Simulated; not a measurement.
C$_{3}$H$_{7}$Se, charge -1, singlet, geometry from GFN2-xTB (a state made from the parent by changing its charge) (a gas-phase anion, which may not be bound at this level). Base run: the program with PBE0/STO-3G.

Input for the program:
Input:
```yaml
crystal:
  periodic: [false, false, false]
  atoms:
    - {symbol: C, position_ang: [-0.60067683, -1.59992998, 1.03991767]}
    - {symbol: C, position_ang: [0.33862796, -0.43063257, 0.81747139]}
    - {symbol: C, position_ang: [1.73280627, -0.89550214, 0.44438238]}
    - {symbol: Se, position_ang: [-0.38047980, 0.76682517, -0.58379443]}
    - {symbol: H, position_ang: [-0.23341993, -2.23811967, 1.84917560]}
    - {symbol: H, position_ang: [-0.67734157, -2.19179644, 0.12915845]}
    - {symbol: H, position_ang: [-1.59536674, -1.24037462, 1.29536292]}
    - {symbol: H, position_ang: [0.38319247, 0.18624640, 1.72176246]}
    - {symbol: H, position_ang: [2.15529599, -1.51701824, 1.23954418]}
    - {symbol: H, position_ang: [1.69574969, -1.47541176, -0.47648536]}
    - {symbol: H, position_ang: [2.38365884, -0.03919325, 0.27986375]}
basis:
  gaussian:
    orbitals: STO-3G
hamiltonian:
  xc: pbe0
total_charge: -1
```

Each row names what was changed in the base input (with any setting that the change needs).

```csv
change,basis functions,E (Eh)
base,40,-2491.53188
basis = x2c-SVPall; relativity = spin-free X2C,109,-2547.54757
basis = x2c-SVPall; relativity = spin-free X2C; nucleus = Gaussian,109,-2547.53335
basis = x2c-TZVPall; relativity = none,183,-2506.24048
basis = ANO-RCC-VDZP; relativity = spin-free X2C; nucleus = Gaussian,104,-2548.10086
basis = x2c-TZVPall; relativity = spin-free X2C,183,-2548.10956
basis = x2c-SVPall; relativity = none,109,-2507.17608
basis = x2c-TZVPall; relativity = spin-free X2C; nucleus = Gaussian,183,-2548.09397
basis = ANO-RCC-VDZP; relativity = none,104,-2501.17410
basis = ANO-RCC-VDZP; relativity = spin-free X2C,104,-2548.11959
```

Absolute energies of different levels of theory aren't comparable as measures of quality.

The program warned in this series: the basis is contracted for relativity, which the run leaves out.

A gas-phase anion may not be bound at this level; its values then depend on the basis.

Basis sets contracted for a relativistic Hamiltonian are a mismatch without it, so the rows without relativity aren't non-relativistic limits. No row has spin-orbit coupling; sets with core potentials leave out the core electrons.
